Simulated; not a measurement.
The protactinium ion Pa2+, 89 electrons, occupied as [Rn] 5f2 7p1 (not the ground configuration). Method: scalar-relativistic Kohn-Sham, r2SCAN, spin-polarised, spherical densities, finite nucleus; open shells are filled with parallel spins first (spin-orbit coupling, left out, can overturn this in heavy ions); meta-GGA in the generalised Kohn-Sham scheme; Fermi nuclear charge, rms radius 5.6995 fm; computed with a radial shooting solver on a logarithmic mesh with Libxc functionals.

Unscreened Slater integrals over Kohn-Sham orbitals (cm^-1). They are taken over the spin-up orbitals.

F0(7p,7p): 44195
F2(7p,7p): 25035
F0(7p,5f): 55482
F2(7p,5f): 11919
G2(7p,5f): 3243.9
G4(7p,5f): 2932.6
F0(7p,6p): 54472
F2(7p,6p): 14465
G0(7p,6p): 2493.7
G2(7p,6p): 3507.7
F0(7p,6s): 55478
G1(7p,6s): 4467.0
F0(5f,5f): 133840
F2(5f,5f): 65556
F4(5f,5f): 42284
F6(5f,5f): 30832
F0(5f,6p): 117020
F2(5f,6p): 55199
G2(5f,6p): 40933
G4(5f,6p): 29594
F0(5f,6s): 131330
G3(5f,6s): 44734
F0(6p,6p): 108340
F2(6p,6p): 59474
F0(6p,6s): 117510
G1(6p,6s): 74188
F0(6s,6s): 130800

Derived for the open shells (J is the average intra-shell exchange parameter used in DFT+U). 5f: F4/F2 = 0.645, F6/F2 = 0.470, J = (286 F2 + 195 F4 + 250 F6)/6435 = 5393 cm^-1. 7p: J = F2/5 = 5007 cm^-1.

Cost: the calculation behind this took 0.4 s on one thread (processor not recorded).
